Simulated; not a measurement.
One geometry of VC6⁺, several levels of theory.

```yaml
crystal:
  periodic: [false, false, false]
  atoms:
    - {symbol: V, position_ang: [2.033261, 0.728914, -0.065308]}
    - {symbol: C, position_ang: [-0.920991, 1.219173, 0.029188]}
    - {symbol: C, position_ang: [-1.166097, -1.121216, 0.037609]}
    - {symbol: C, position_ang: [0.062491, -1.527339, -0.001600]}
    - {symbol: C, position_ang: [0.389406, 1.440352, -0.012814]}
    - {symbol: C, position_ang: [-1.612900, 0.125245, 0.051550]}
    - {symbol: C, position_ang: [1.214830, -0.865129, -0.038616]}
basis:
  gaussian: {orbitals: def2-SVP, initial_orbitals: start.molden}
total_charge: 1
hamiltonian: {xc: pbe0, dispersion: d4}
scf: {omitted_lower_state_checks: [starts]}
output: {orbitals: {seedname: orbitals}}
```

The file start.molden holds the orbitals of an earlier run on this structure, at another level or in another basis.

```sh
$ dft run in.yaml --threads 4 --pin off --events-out ev --progress --plain --max-ram 4787MiB
```

It prints (some lines left out):

```
Functional definition: PBE0
1432 factors; their error is unknown
mean field evaluation 1: about -31870.0371 eV, gradient 6.4e0 eV
mean field evaluation 2: about -31870.1389 eV, gradient 8.6e-2 eV
mean field evaluation 4: about -31870.2926 eV, gradient 1.8e-4 eV
mean field -31870.29263255 eV, -1171.2116517859 hartree, gradient 1.8e-5 eV, S^2 0.000000; 0 other end points of the search recorded, 0 dependent functions left out
reference -31870.29265492 eV, -1171.2116526079 hartree; 29, 29 occupied and 86, 86 virtual orbitals, 1432 factors
Total energy: -31870.52353318 eV, -1171.2201372275 hartree
Checks for a lower state left out: starts
```

It took 1.5 s on 4 threads of Arm Neoverse V2 on a shared host.

As the first input, with `gaussian: {orbitals: def2-TZVP, initial_orbitals: start.molden}`, `hamiltonian: {xc: hse06, dispersion: d4}` (abridged; 3.4 s):

```
Functional definition: HSE06
mean field -31879.84434363 eV, -1171.5626706939 hartree, gradient 2.5e-5 eV, S^2 0.000000
Total energy: -31880.06058767 eV, -1171.5706175156 hartree
Checks for a lower state left out: starts
```

The first input with `gaussian: {orbitals: def2-TZVP, initial_orbitals: start.molden}`, `correlation: {method: ccsd_t}` and without the key `hamiltonian` (abridged; 7 min):

```
Functional definition: HF
mean field evaluation 16: about -31810.6210 eV, gradient 3.1e1 eV
mean field evaluation 32: about -31816.4276 eV, gradient 1.2e1 eV
mean field evaluation 64: about -31816.8354 eV, gradient 8.3e-3 eV
mean field evaluation 96: about -31817.2203 eV, gradient 4.6e0 eV
mean field evaluation 128: about -31820.7979 eV, gradient 2.8e-3 eV
mean field evaluation 160: about -31817.0878 eV, gradient 5.1e-2 eV
mean field -31821.69493497 eV, -1169.4257193406 hartree, gradient 8.4e-6 eV, S^2 0.000000; 1 other end points of the search recorded, 0 dependent functions left out; unrestricted orbitals would lower it
mean field evaluation 192: about -31821.6914 eV, gradient 2.7e-1 eV
mean field evaluation 224: about -31823.2796 eV, gradient 9.9e-1 eV
determinant -31821.69493497 eV, -1169.4257193406 hartree, with singles and doubles -31857.91405820 eV, -1170.7567475693 hartree
determinant -31820.79786310 eV, -1169.3927525576 hartree, with singles and doubles -31856.10858028 eV, -1170.6903974792 hartree
unrestricted determinant -31825.57195851 eV, -1169.5681973279 hartree, S^2 3.7427
11 core orbitals not correlated: weight in the atoms' cores, before any rotation towards them, 1.000 or more for the frozen orbitals, at most 0.000 for the correlated occupied ones
[...]
cycle   2  -36.00597779 eV  change   -2.1e-1 eV  update   2.6e-2
cycle   3  -35.98182216 eV  change    2.4e-2 eV  update   2.4e-2
cycle   4  -36.03404402 eV  change   -5.2e-2 eV  update   1.6e-2
cycle   5  -36.06407778 eV  change   -3.0e-2 eV  update   1.3e-2
cycle   6  -36.10117937 eV  change   -3.7e-2 eV  update   5.5e-3
cycle   7  -36.10627385 eV  change   -5.1e-3 eV  update   2.8e-3
cycle   8  -36.11130353 eV  change   -5.0e-3 eV  update   1.3e-3
cycle   9  -36.11203836 eV  change   -7.3e-4 eV  update   8.8e-4
cycle  10  -36.11130653 eV  change    7.3e-4 eV  update   5.3e-4
cycle  11  -36.11086256 eV  change    4.4e-4 eV  update   3.4e-4
cycle  12  -36.11080246 eV  change    6.0e-5 eV  update   1.7e-4
cycle  13  -36.11075974 eV  change    4.3e-5 eV  update   9.5e-5
cycle  14  -36.11077289 eV  change   -1.3e-5 eV  update   5.4e-5
cycle  15  -36.11080045 eV  change   -2.8e-5 eV  update   3.7e-5
cycle  16  -36.11081611 eV  change   -1.6e-5 eV  update   2.1e-5
perturbative correction -3.49260380 eV, -0.1283508221 hartree
Total energy: -31861.29835488 eV, -1170.8811181780 hartree
Checks for a lower state left out: starts
```

Geometry: PBE-D4/def2-SVP.

HSE06 is defined as in plane-wave codes, on full-range PBE exchange. Correlated methods freeze 11 core orbitals; core or outer-core shells of V are correlated, in sets that lack core-valence functions. The restricted singlet is unstable towards broken spin symmetry at other levels; at PBE0-D4/def2-SVP, HSE06-D4/def2-TZVP this wasn't settled. At CCSD(T)/def2-TZVP T1 of the charge 1 singlet is large (up to 0.066), so the single-reference result is doubtful. At CCSD(T)/def2-TZVP the restricted singlet (for correlated methods, its reference) is unstable: a solution with broken spin symmetry lies lower. The structure comes from a short search, and lower isomers may exist.
